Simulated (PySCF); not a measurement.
Work out the structure from these simulated measurements.

Formula: C7H12ClNO.

| Item | Value |
| --- | --- |
| Dipole | 4.13 D [PBE0/pcSseg-1] |
| 13C NMR | chemical shifts (computed TMS as zero) by class: 172.3 (1 C), 146.6 (1 C), 124.3 (1 C), 53.1 (1 C), 46.4 (1 C), 41.3 (1 C), 34.2 (1 C) ppm [GIAO PBE0/pcSseg-1] |
| 1H NMR | chemical shifts (computed TMS as zero) by class: 5.91 (1 H), 5.53 (1 H), 5.45 (1 H), 4.30 (2 H), 3.89 (2 H), 2.91 (3 H), 2.49 (2 H) ppm [GIAO PBE0/pcSseg-1] |
| NMR, other nuclei | isotropic shieldings of nuclei other than C and H, by class: 140 (1 N), -71 (1 O), 886 (1 Cl) ppm [GIAO PBE0/pcSseg-1] |
| Rotational structure | rotational constants A, B, C: 3.360, 0.404, 0.379 GHz [GFN2-xTB] |

Electronic properties: PySCF, gas phase, density fitting. Levels stand in brackets. One conformer (not necessarily the lowest) at the GFN2-xTB geometry, without solvent, vibrations or thermal averaging. NMR classes are plain means over equivalent atoms (diastereotopic ones count apart unless rotation or inversion swaps them), as if these changed places fast.

Question: Give a SMILES that accounts for the data.

Answer: Numbering: `[CH2:1]=[CH:2][CH2:3][N:4]([CH3:5])[C:6](=[O:7])[CH2:8][CH2:9][Cl:10]`. Its formula, C7H12ClNO, gives 2 degrees of unsaturation: 0 rings and 2 π bonds in the structure found. 7 carbons fall into 7 classes; from least to most shielded: amide carbonyl carbon [C6] (172.3 ppm), alkene CH carbon [C2] (146.6 ppm), terminal =CH2 carbon [C1] (124.3 ppm), sp3 carbon bound to nitrogen [C3] (53.1 ppm), sp3 C–Cl carbon [C9] (46.4 ppm), sp3 carbon next to a carbonyl [C8] (41.3 ppm), N-methyl carbon [C5] (34.2 ppm). Hydrogen classes from least to most shielded: 1 H on an alkene CH carbon, C2 (5.91 ppm), 1 H on a terminal =CH2 carbon, C1 (5.53 ppm), 1 H on a terminal =CH2 carbon, C1 (5.45 ppm), 2 H on an sp3 carbon bound to nitrogen, C3 (4.30 ppm, a mean of values up to 3.2 ppm apart in this geometry), 2 H on an sp3 C–Cl carbon, C9 (3.89 ppm), 3 H on an N-methyl carbon, C5 (2.91 ppm), 2 H on an sp3 carbon next to a carbonyl, C8 (2.49 ppm). The other shieldings belong to: 140 ppm, amide nitrogen [N4]; -71 ppm, amide oxygen [O7]; 886 ppm, alkyl chlorine [Cl10]. The optimised geometry has point group C1 and is an asymmetric top. Structure: `C=CCN(C)C(=O)CCCl`. Computed isomers that give other values at the same levels: `O=C(CCCl)NC1CCC1` (13C chemical shifts (computed TMS as zero) by class: 168.1 (1 C), 49.8 (1 C), 44.6 (1 C), 42.8 (1 C), 32.5 (2 C), 13.8 (1 C) ppm). The assignments are read from this structure; whether some other isomer fits the data as well wasn't checked.

Run times: of two timed runs behind this (PBE0/pcSseg-1 NMR shielding; inputs of 22 atoms), the shorter took 81 s of wall time and the longer 2 min, on one thread of Arm Neoverse N1 (where recorded). Some hosts were shared with other jobs.
